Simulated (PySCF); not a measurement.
# Deuteron quadrupole couplings in B(OMe2)H3

B(OMe2)H3, C2H9BO.
Cartesian coordinates in Å at the PBE0-D3(BJ)/def2-SVP level; atoms count from 1:
```xyz
13
C2H9BO angstrom
B      0.195   -0.337   -1.480
O      0.190   -0.333    0.159
C     -1.105   -0.467    0.728
C      0.961    0.714    0.732
H     -1.564   -1.346    0.265
H     -1.710    0.427    0.508
H     -1.006   -0.610    1.814
H      0.494    1.689    0.520
H      1.039    0.549    1.817
H      1.950    0.670    0.265
H      1.382   -0.345   -1.760
H     -0.391    0.698   -1.782
H     -0.405   -1.360   -1.763
```

Level: PBE0/pcSseg-1 (PySCF, non-relativistic); Q(2H) = 0.00286 b; rigid geometry, the same for H and D, with no vibrational averaging.

Problem. Rank these positions by the coupling χzz of a deuteron there, largest first.
A. H10 (hydrogen on carbon)
B. H12 (hydrogen on boron)
C. H8 (hydrogen on carbon)
D. H11 (hydrogen on boron)

Solution. A (193 kHz), C (186 kHz), D (131 kHz), B (127 kHz).

Problem. Give the electric field gradient Vzz (the principal value of largest size), its asymmetry and the 2H coupling at each hydrogen.

Solution. 
| atom | bonded to | bond length (Å) | Vzz (au) | η | χzz (kHz) |
| --- | --- | --- | --- | --- | --- |
| H5 | C3 | 1.095 | 0.2872 | 0.09 | 193 |
| H6 | C3 | 1.102 | 0.2761 | 0.10 | 186 |
| H7 | C3 | 1.100 | 0.2824 | 0.11 | 190 |
| H8 | C4 | 1.102 | 0.2762 | 0.10 | 186 |
| H9 | C4 | 1.100 | 0.2823 | 0.10 | 190 |
| H10 | C4 | 1.095 | 0.2873 | 0.09 | 193 |
| H11 | B1 | 1.219 | 0.1957 | 0.15 | 131 |
| H12 | B1 | 1.227 | 0.1894 | 0.15 | 127 |
| H13 | B1 | 1.219 | 0.1957 | 0.15 | 132 |

Problem. Average by the element that carries the hydrogen.

Solution. on C: 189 kHz over 6 positions, mean bond length 1.099 Å; on B: 130 kHz over 3 positions, mean bond length 1.222 Å.

Problem. A static deuteron (I = 1) shows a doublet split by (3/2)χ, (3/4)χ(1 + η) and (3/4)χ(1 − η) with the field along z, y and x of the gradient. What are these for H6?

Solution. With |χ| = 185.6 kHz and η = 0.101: 278, 153 and 125 kHz, to first order and without motion.

Geometry: PBE0-D3(BJ)/def2-SVP; no solvent, vibrations or thermal averaging. The small basis limits the accuracy of the gradients.

The PBE0/pcSseg-1 NMR shielding run behind this (13 atoms in its input) took 28 s of wall time on one thread of AMD EPYC, with a peak memory of 0.55 GiB. The host was shared, so the time is rough.
